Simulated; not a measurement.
The numbers below are computed, except where a source is named.
These are the eigenvalues of the occupied orbitals of an atom or ion with whole-number occupations (hartree). Level of theory: non-relativistic Kohn-Sham, LDA (Slater exchange, Perdew-Wang correlation), spin-unpolarised, spherical densities, point nucleus (a radial shooting solver on a logarithmic mesh with Libxc functionals).

| orbital | eigenvalue |
|---|---|
| 1s | -3087.411 |
| 2s | -553.5743 |
| 2p | -535.0895 |
| 3s | -160.5725 |
| 3p | -151.7484 |
| 3d | -135.2521 |
| 4s | -61.48319 |
| 4p | -57.52594 |
| 4d | -50.23554 |
| 4f | -40.48694 |

Which element is it, and in what charge state? The configuration may be excited.

Answer. Z = 84, polonium, charge +30: Po30+ in [Kr] 4d10 4f8. The list shows which subshells hold electrons but not how many an open one holds; the 1s level, -3087.4 hartree, gives Z - s = 78.6 by -(Z - s)^2/2, which with screening narrows Z to a few neighbours, and the depths of the outer levels then fix element, charge and occupations together.

The calculation behind this needed 0.08 s of wall time on one thread (processor not recorded).
